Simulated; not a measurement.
C2H5BBrCl (`CCB(Cl)Br`), relaxed with RKS PBE-D4/def2-SVP from a rough embedded geometry. The force threshold is 0.03 eV/Å; the program also tests the step.

The species carries charge 0 and has multiplicity 1.

Start:

```xyz
10

C    -0.572    1.068    0.395
C    -0.424   -0.237   -0.392
B     1.009   -0.953   -0.148
Cl    2.516   -0.137   -0.754
Br    1.077   -2.804    0.565
H    -0.439    0.779    1.525
H     0.222    1.760    0.125
H    -1.550    1.467    0.241
H    -1.280   -0.954   -0.094
H    -0.559    0.012   -1.463
```

By how much does the energy fall, and how many steps does the optimiser take? (Best estimate.)

Computed: 8.07 kcal/mol, in 25 steps, 2 of them rejected.

Which bonds change most? (An estimate is asked.)

Computed: C1–H6 from 1.174 to 1.109 Å; B3–Cl4 from 1.818 to 1.762 Å; B3–Br5 from 1.985 to 1.931 Å; C2–B3 from 1.620 to 1.568 Å.

Give the relaxed structure. (An estimate is asked.)

The calculation gave: 
```xyz
10

C    -0.530    1.147    0.255
C    -0.435   -0.318   -0.181
B     0.972   -1.008   -0.127
Cl    2.424   -0.152    0.387
Br    1.154   -2.861   -0.638
H    -0.204    1.278    1.307
H     0.119    1.797   -0.365
H    -1.567    1.529    0.174
H    -1.126   -0.961    0.413
H    -0.808   -0.451   -1.224
```
